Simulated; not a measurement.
The numbers below are computed, except where a source is named.
The iridium ion Ir3+, configuration [Xe] 4f14 5d6. Level of theory: Dirac Kohn-Sham, AM05, spin-unpolarised, spherical densities, finite nucleus; open shells fill j = l - 1/2 first; Fermi nuclear charge, rms radius 5.4032 fm (a radial shooting solver on a logarithmic mesh with Libxc functionals).

Normalised radial functions P(r) = r R(r) (large component), r in bohr:

r,5p1/2,5p3/2,5d3/2
0.0006542,0.0052,0.0006,0.0000
0.0008725,0.0070,0.0010,0.0000
0.001154,0.0094,0.0017,0.0000
0.00154,0.0128,0.0029,0.0000
0.002054,0.0176,0.0049,0.0001
0.002717,0.0244,0.0081,0.0002
0.003624,0.0344,0.0136,0.0003
0.004834,0.0489,0.0226,0.0007
0.006396,0.0690,0.0363,0.0013
0.00853,0.0978,0.0580,0.0027
0.01138,0.1366,0.0898,0.0056
0.01505,0.1836,0.1322,0.0110
0.02008,0.2368,0.1862,0.0216
0.02657,0.2805,0.2402,0.0406
0.03543,0.2920,0.2766,0.0739
0.04726,0.2333,0.2581,0.1257
0.06253,0.0808,0.1505,0.1924
0.0834,-0.1584,-0.0600,0.2605
0.1112,-0.3744,-0.2975,0.2856
0.1472,-0.3862,-0.3910,0.2117
0.1963,-0.0759,-0.1850,0.0038
0.2618,0.4036,0.2645,-0.2701
0.3464,0.6097,0.5726,-0.4258
0.462,0.2357,0.3713,-0.3010
0.6162,-0.5180,-0.2961,0.1036
0.8153,-1.0632,-0.9130,0.5649
1.087,-1.0799,-1.0815,0.8618
1.45,-0.6961,-0.7920,0.8640
1.919,-0.3024,-0.3927,0.6472
2.56,-0.0800,-0.1221,0.3563
3.414,-0.0117,-0.0218,0.1365
4.517,-0.0009,-0.0021,0.0343

5p1/2: eigenvalue -95.758 eV, 3 radial nodes at r = 0.0694, 0.206, 0.509 bohr, <r> = 1.06 bohr, 90 % of the charge inside 1.54 bohr. 5p3/2: eigenvalue -81.935 eV, 3 radial nodes at r = 0.0776, 0.223, 0.549 bohr, <r> = 1.15 bohr, 90 % of the charge inside 1.68 bohr. 5d3/2: eigenvalue -37.546 eV, 2 radial nodes at r = 0.197, 0.579 bohr, <r> = 1.52 bohr, 90 % of the charge inside 2.30 bohr.

Cost: the run behind this needed 0.13 s on one thread (processor not recorded).
